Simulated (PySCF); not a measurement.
Screening by computed properties: pick the candidate that meets the target.

All species are isolated and taken at one optimised geometry, non-relativistic unless stated. Electronic properties by PySCF.

The conformers computed, where there is a choice (atom-mapped SMILES and torsion angles):
- `[CH3:1][C:2](=[S:3])[S:4][SiH2:5][CH2:6][SiH3:7]`: C1–C2–S4–Si5 177°, C2–S4–Si5–C6 -179°, S4–Si5–C6–Si7 63°
- `[CH3:1][CH2:2][CH:3]([C:4]#[O+:5])[CH2:6][CH3:7]`: C1–C2–C3–C4 -69°, C2–C3–C6–C7 -172°
- `[NH2:1][Si@@H:2]([CH2:3][SiH3:4])[C:5]([F:6])([F:7])[F:8]`: N1–Si2–C3–Si4 167°, N1–Si2–C5–F6 161°, H–N1–Si2–C3 -155°, H–N1–Si2–C3 59°
- `[F:1][SiH2:2][C:3]([F:4])([F:5])[CH2:6][NH:7][SiH3:8]`: F1–Si2–C3–F4 145°, Si2–C3–C6–N7 -59°, C3–C6–N7–Si8 -78°
- `[CH3:1][N:2]([SiH3:3])[CH2:4][Si:5]([F:6])([F:7])[F:8]`: C1–N2–C4–Si5 63°, N2–C4–Si5–F6 157°

The conformers of `N#C[Si@@H]1NCCN1C=O` aren't listed.

Question: Wanted: HOMO–LUMO gap between 6.4 eV and 7 eV (B3LYP/def2-SVPD) and lowest singlet excitation above 4 eV (TDDFT B3LYP/def2-SVPD), at GFN2-xTB geometries. Which candidate meets both?
A. `CCC(C#[O+])CC`
B. `N[Si@@H](C[SiH3])C(F)(F)F`
C. `CC(S[SiH2]C[SiH3])=S`
D. `N#C[Si@@H]1NCCN1C=O`

Answer: A. Computed values:
```csv
species,HOMO–LUMO gap,lowest singlet excitation
CC(S[SiH2]C[SiH3])=S,4.07 eV,2.76 eV
N#C[Si@@H]1NCCN1C=O,6.23 eV,5.27 eV
CCC(C#[O+])CC,6.61 eV,5.57 eV
N[Si@@H](C[SiH3])C(F)(F)F,7.33 eV,6.26 eV
```

Question: Wanted: lowest triplet excitation (Tamm–Dancoff) below 4 eV (TDA B3LYP/def2-SVPD) and electronic spatial extent ⟨r²⟩ about the centre of nuclear charge above 1200 bohr² (B3LYP/def2-SVPD), at GFN2-xTB geometries. Which candidate meets both?
A. `CC(=S)S[SiH2]C[SiH3]`
B. `F[SiH2]C(F)(F)CN[SiH3]`
C. `CCC(C#[O+])CC`
D. `N[Si@@H](C[SiH3])C(F)(F)F`

Answer: A. Computed values:
```
                  species  lowest triplet excitation (Tamm–Dancoff)  electronic spatial extent ⟨r²⟩ about the centre of nuclear charge
     CC(=S)S[SiH2]C[SiH3]                                   2.40 eV                                                         2198 bohr²
   F[SiH2]C(F)(F)CN[SiH3]                                   5.06 eV                                                         1510 bohr²
            CCC(C#[O+])CC                                   5.43 eV                                                          932 bohr²
N[Si@@H](C[SiH3])C(F)(F)F                                   5.93 eV                                                         1522 bohr²
```

Question: Wanted: HOMO energy below -7 eV (B3LYP/def2-SVPD) and static isotropic polarisability above 83 au (B3LYP/def2-SVPD), at GFN2-xTB geometries. Which candidate meets both?
A. `N#C[Si@@H]1NCCN1C=O`
B. `F[SiH2]C(F)(F)CN[SiH3]`
C. `CCC(C#[O+])CC`
D. `CC(=S)S[SiH2]C[SiH3]`
E. `CN([SiH3])C[Si](F)(F)F`

Answer: A. Computed values:
```
               species  HOMO energy  static isotropic polarisability
         CCC(C#[O+])CC    -14.21 eV                          69.6 au
   N#C[Si@@H]1NCCN1C=O     -7.30 eV                          89.4 au
F[SiH2]C(F)(F)CN[SiH3]     -6.91 eV                          84.7 au
CN([SiH3])C[Si](F)(F)F     -6.64 eV                          81.0 au
  CC(=S)S[SiH2]C[SiH3]     -6.24 eV                         135.7 au
```

Timing: 6 timed runs behind this (TDDFT B3LYP/def2-SVPD; inputs of 16 to 18 atoms) took 55 s to 1.8 min of wall time each (median 95 s), on one thread of Arm Neoverse N1 or Arm Neoverse V2. The hosts were shared with other jobs.
